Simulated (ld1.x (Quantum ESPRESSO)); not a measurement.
The numbers below are computed, except where a source is named.
Hardness and transferability of assorted potentials

Generated with ld1.x 7.5 (TM, RRKJ, ultrasoft, PAW), atompaw 4.2 or ONCVPSP 4.0.1. The cutoff is in Ry: for ld1.x and atompaw files where the sum of valence levels is converged to 10 mRy in a Bessel basis, for ONCV files where the hardest occupied wave has 1 mHa per electron of residual kinetic energy. The error is the largest all-electron minus pseudo excitation energy over each file’s own four to seven test configurations (ionisations up to +4, promotions, holes and added fractions of an electron), all of which were solved. The labels leave out finer settings (local radius, basis sizes, second energies), which also bear on the numbers. Spin-polarised tests are not counted. The rows are a selection from randomly drawn settings: files with unsolved tests, undetermined cutoffs or missed reference levels are left out.

A true bound ghost makes a file unfit for plane-wave use even where its test errors are small: the radial tests pick states by their node count and pass the ghost by.

| element | potential | cutoff (Ry) | largest error (meV) | bound ghosts |
| --- | --- | --- | --- | --- |
| Be | TM, BP86, non-relativistic, rc 0.98/4.00/3.85 (spd), local s, core correction yes, reference 2s1.5 2p0 | 80 | -83 | none |
| Cl | TM, Wu–Cohen, scalar-relativistic, rc 1.20/1.20/0.90 (spd), local smoothed, core correction no, reference 3s2 3p3 | 60 | +63 | s |
| I | TM, PBE, fully relativistic, rc 1.65/1.45/1.55 (spd), local s, core correction yes, reference 5s2 5p5 | 110 | -177 | p3/2, p1/2, d3/2, d5/2 |
| Pa | PAW, PBE, scalar-relativistic, rc 1.95/2.70/1.25/2.30 (spdf), local smoothed, core correction yes, reference 5d10 5f2 6s2 6p6 6d1 7s1 7p1 | 110 | +69 | none |

Question: Fill in the row for Ge: ultrasoft, LDA (PZ), scalar-relativistic, rc 1.65/2.40 (sp), local smoothed, core correction no, reference 4s2 4p2.

Answer: cutoff 12 Ry, largest error +256 meV, bound ghosts: none.

Question: Fill in the row for Br: TM, LDA (PZ), scalar-relativistic, rc 1.50/1.50/1.60 (spd), local smoothed, core correction yes, reference 4s1 4p6.

Answer: cutoff 40 Ry, largest error +24 meV, bound ghosts: none.

Question: Fill in the row for Tc: RRKJ, LDA (PZ), fully relativistic, rc 2.24/1.56/1.30 (spd), local s, core correction yes, reference 4p6 4d5 5s2 5p0.

Answer: cutoff 70 Ry, largest error -323 meV, bound ghosts: none.

Timing: 7 timed runs behind this took 0.77 to 6.9 s of wall time each (median 2.1 s), on one thread (processor not recorded).
